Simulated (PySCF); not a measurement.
The numbers below are computed, except where a source is named.
# GePH2ClO4F

GePH2ClO4F is a small molecule (built as: Ge site whose three back bonds go to F, Cl, OP(=O)(OH)2), neutral, doublet. The structure, one conformer, was relaxed in the gas phase by PBE0-D3(BJ)/def2-SVP. No frequency run checks that it is a minimum.

SMILES: O=P(O)(O)[O][Ge]([F])[Cl]

```tsv
atom	x (Å)	y (Å)	z (Å)
Ge1	1.838	-0.079	0.733
F2	3.110	1.114	0.640
Cl3	2.285	-1.569	-0.797
O4	0.478	0.905	-0.094
P5	-0.788	0.010	0.242
O6	-0.296	-1.002	1.242
O7	-1.373	-0.552	-1.137
O8	-1.991	0.902	0.755
H9	-0.714	-1.064	-1.629
H10	-2.506	1.309	0.045
```

EPR values by unrestricted B3LYP, IGLO-III on Cl F O P, def2-TZVP-core on Ge, pcH-1 on H (-core: s and p functions uncontracted, three tight s functions added).

Task: Predict g and the largest hyperfine couplings. Where does the spin sit?

Result: g = 1.9949, 2.0020, 2.0048. The spin sits on Ge1 (66 %, bonded to 1 Cl + 1 F + 1 O) by Mulliken populations.
```json
{"atom": "F2", "isotope": "19F", "isotropic (MHz)": "333.5", "dipolar, principal values (MHz)": "-235.8, -232.6, 468.4"}
{"atom": "Ge1", "isotope": "73Ge", "isotropic (MHz)": "-722.9", "dipolar, principal values (MHz)": "-34.7, 16.6, 18.1"}
{"atom": "Cl3", "isotope": "35Cl", "isotropic (MHz)": "28.4", "dipolar, principal values (MHz)": "-29.5, -28.9, 58.4"}
{"atom": "O6", "isotope": "17O", "isotropic (MHz)": "-50.6", "dipolar, principal values (MHz)": "-28.9, 14.2, 14.7"}
{"atom": "O4", "isotope": "17O", "isotropic (MHz)": "-15.3", "dipolar, principal values (MHz)": "-17.3, 8.5, 8.9"}
{"atom": "P5", "isotope": "31P", "isotropic (MHz)": "-6.7", "dipolar, principal values (MHz)": "-3.6, -1.2, 4.8"}
```

Task: How do the isotropic couplings move with BHandHLYP?

Result: F2 333.5 to 385.7 MHz, Ge1 -722.9 to -766.9 MHz, Cl3 28.4 to 30.4 MHz, O6 -50.6 to -57.4 MHz.

Hyperfine couplings lack scalar relativity, which matters from Cu on.

Of two timed runs behind this (inputs of 10 atoms), the shorter needed 4.5 min of wall time and the longer 4.7 min, on one thread of Arm Neoverse V2. The hosts were shared with other jobs, which can slow a run.
